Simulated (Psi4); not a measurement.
CdCl2 (SMILES [Cl][Cd][Cl]), singlet, at a GFN2-xTB geometry that is wrongly bent (the free molecule is linear and has no dipole moment) (core potentials on Cd).

Here is a job for Psi4.
```
memory 2 GB

molecule mol {
0 1
Cd   -0.396713    0.183899   -0.314496
Cl    1.796225    0.099293   -0.905454
Cl   -0.676094   -0.618537    1.793443
}

set {
  basis def2-svp
  reference rhf
}

energy('scf')
print_variables()
```

Estimate the number of basis functions that HF/def2-SVP (Psi4) returns for this input.

67

Estimate the total energy that HF/def2-SVP returns for this input.

-1085.6076 Eh

What nuclear repulsion energy does HF/def2-SVP give?

199.3310 Eh

Estimate the dipole moment that HF/def2-SVP returns for this input.

6.18 D
